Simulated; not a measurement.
Values are calculated unless marked as measured or tabulated.
Species: Bh II. Configuration: [Rn] 5f14 6d4 7s2.

Level of theory: scalar-relativistic Kohn-Sham, r2SCAN, spin-polarised, spherical densities, finite nucleus; open shells are filled with parallel spins first (spin-orbit coupling, left out, can overturn this in heavy ions); meta-GGA in the generalised Kohn-Sham scheme; Fermi nuclear charge, rms radius 5.97 fm (estimated from 0.836 A^(1/3) + 0.57 fm) (a radial shooting solver on a logarithmic mesh with Libxc functionals).

Energy parts (hartree):
| part | energy |
|---|---|
| total | -41484.8065 |
| kinetic | 52915.4139 |
| electron-nucleus | -108743.4681 |
| Hartree | 14968.0237 |
| exchange-correlation | -624.7760 |

Orbitals (lengths in bohr, moments of r in powers of bohr; <r^-3> diverges for s and p1/2):
orbital	occ.	eigenvalue (hartree)	<r^-3>
1s down	1	-6249.094	-
1s up	1	-6249.093	-
2s up	1	-1245.935	-
2s down	1	-1245.930	-
2p up	3	-965.5778	93310
2p down	3	-965.5729	93310
3s up	1	-330.3253	-
3s down	1	-330.3249	-
3p up	3	-254.7853	24110
3p down	3	-254.7847	24110
3d up	5	-204.1924	2256
3d down	5	-204.1895	2256
4s up	1	-92.26166	-
4s down	1	-92.25839	-
4p up	3	-67.71341	6859
4p down	3	-67.71122	6859
4d up	5	-48.34699	601.7
4d down	5	-48.34379	601.7
4f up	7	-29.70698	140.3
4f down	7	-29.70362	140.3
5s up	1	-22.92430	-
5s down	1	-22.91348	-
5p up	3	-14.93818	1854
5p down	3	-14.92978	1852
5d up	5	-8.04795	141.3
5d down	5	-8.04147	141.2
6s up	1	-4.00940	-
6s down	1	-3.97242	-
6p up	3	-2.03253	315.4
6p down	3	-1.94340	331.6
5f up	7	-1.71175	21.49
5f down	7	-1.69386	21.72
7s up	1	-0.59232	-
6d up	4	-0.52720	12.14
7s down	1	-0.50627	-
6d down	0	-0.40757	11.87

The highest occupied level is 7s down at -13.776 eV. The spin density at the nucleus is 65.3 e/bohr^3 (1s 1.0, 2s -11.0, 3s 5.8, 4s 11.8, 5s 0.9, 6s -179.4, 7s 236.2). The electron density at the nucleus is 2.566e+07 e/bohr^3 (large components only).

Time and hardware: the calculation behind this took 0.46 s of wall time on one thread (processor not recorded).
